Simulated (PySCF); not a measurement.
CH5N2 (SMILES NC=[NH2+]), charge +1, singlet, geometry from GFN2-xTB.

The PySCF input:
```python
from pyscf import gto, scf, mp

mol = gto.Mole()
mol.atom = '''
    N     1.147973    0.200189    0.037003
    C     0.000007   -0.404009    0.153975
    N    -1.147979    0.124745   -0.160841
    H     1.219546    1.147517   -0.316976
    H     2.011570   -0.256763    0.296387
    H     0.000026   -1.419647    0.541054
    H    -1.219587    1.067368   -0.527158
    H    -2.011559   -0.388961   -0.050290
'''
mol.basis = 'aug-pcseg-1'
mol.charge = 1
mol.spin = 0
mol.verbose = 4
mol.build()

mf = scf.RHF(mol)
mf.kernel()

pt = mp.MP2(mf, frozen=3)
pt.kernel()
print('E(MP2) = %.10f' % pt.e_tot)
mf.analyze()
```

### Question
What does this run give for the SCF-reference HOMO-LUMO gap, SCF-reference HOMO energy, nuclear repulsion energy, total energy, MP2 correlation energy?

### Answer

SCF-reference HOMO-LUMO gap: 14.70 eV
SCF-reference HOMO energy: -17.62 eV
nuclear repulsion energy: 80.0540 Eh
total energy: -299.838797 Ry
MP2 correlation energy: -0.4795 Eh
